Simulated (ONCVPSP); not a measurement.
Building the ONCV potential for Ho (Z = 67) (LDA (Perdew-Wang 92), scalar-relativistic).

- Element: Ho
- Generator: ONCVPSP 4.0.1
- Type: optimised norm-conserving Vanderbilt (ONCV)
- Functional: LDA (Perdew-Wang 92)
- Relativity: scalar-relativistic
- Frozen core: [Kr] 4d10 5s2
- Valence charge: 19
- Reference configuration: 4f11 5p6 5d1 6s1
- Partial waves: 6s: rc 2.75 bohr, ncon 5, nbas 8, qcut 2.4 1/bohr, 2 projectors, debl 0.9 Ha; 5p: rc 1.50 bohr, ncon 3, nbas 7, qcut 5.4 1/bohr, 2 projectors, debl 2.2 Ha; 5d: rc 2.50 bohr, ncon 4, nbas 7, qcut 3.8 1/bohr, 2 projectors, debl 0.7 Ha; 4f: rc 0.90 bohr, ncon 5, nbas 8, qcut 21.9 1/bohr, 2 projectors, debl 3 Ha
- Local potential: polynomial inside 0.70 bohr (lpopt 5, dvloc0 0 Ha)
- Core correction: Teter function, fcfact 2, rcfact 1.45

All-electron outer shells of the reference configuration (LDA (PZ), scalar-relativistic, ld1.x):

```csv
shell,level (eV),outermost node (bohr),outermost maximum (bohr)
5s,-49.79,0.61,1.13
5p,-25.31,0.66,1.29
6s,-3.80,1.55,3.39
4f,-2.70,–,0.52
5d,-0.96,0.75,2.22
```

What the tests gave:

```
Cutoffs needed             : 192 Ha and 252 Ha (the cutoffs (Ha) at which the residual kinetic energy of the hardest occupied pseudo-wave falls to 1 and 0.1 mHa per electron)
Ghost test                 : ghosts flagged at negative energy: s at -370.4 eV, s at -44.8 eV, p at -143.0 eV, d at -96.1 eV; GHOST(+) flagged for s at 155.9 eV; a true bound ghost makes a file unfit for plane-wave use
Configuration tests        : 4 of 4 tests not solved or not reliable; not counted: 4f11 5p6 5d0 6s2 (all-electron energy unsafe for a near-neutral lanthanide with less than one 5d electron, printed error +17 meV); 4f11 5p6 5d0 6s1 (all-electron energy unsafe for a near-neutral lanthanide with less than one 5d electron, printed error +33 meV); 4f11 5p6 5d0 6s1.5 (all-electron energy unsafe for a near-neutral lanthanide with less than one 5d electron, printed error +29 meV)
rms error of d²Exc/dni dnj : 6.19 mHa without and 4.26 mHa with the model core
```

Generation and tests took about 4.2 s on one core of a shared server CPU.
